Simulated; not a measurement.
The numbers below are computed, except where a source is named.
Lu12+, configuration [Kr] 4d10 4f11 5s2 (the NIST ground configuration). Level of theory: Dirac Kohn-Sham, LB94 model potential, spin-unpolarised, spherical densities, finite nucleus; open shells fill j = l - 1/2 first; Fermi nuclear charge, rms radius 5.37 fm (a radial shooting solver on a logarithmic mesh with Libxc functionals).

Radial electron density D(r) = 4 pi r^2 rho(r):

```
   r/bohr * D(r) (the largest magnitude, 126, reaches the edge; | marks zero)
 0.002731 |           *
 0.003585 |                 *
 0.004668 |                       *
 0.006127 |                              *
 0.008042 |                                    *
  0.01056 |                                         *
  0.01385 |                                          *
  0.01804 |                                        *
  0.02368 |                                      *
  0.03108 |                                       *
   0.0408 |                                              *
  0.05312 |                                                      *
  0.06973 |                                                     *
  0.09153 |                                            *
   0.1201 |                                           *
   0.1577 |                                                 *
   0.2053 |                                           *
   0.2695 |                           *
   0.3538 |                         *
   0.4643 |                            *
   0.6046 |                    *
   0.7936 |         *
    1.042 |   *
    1.367 |*
    1.795 *
    2.337 *
```

D(r) has 4 maxima, at r = 0.0133, 0.0594, 0.165, 0.446 bohr, and minima at 0.0259, 0.108, 0.319 bohr, inside which lie 2.03, 11.21, 29.98 electrons.

The run behind this took 0.14 s (wall time) on one thread (processor not recorded).
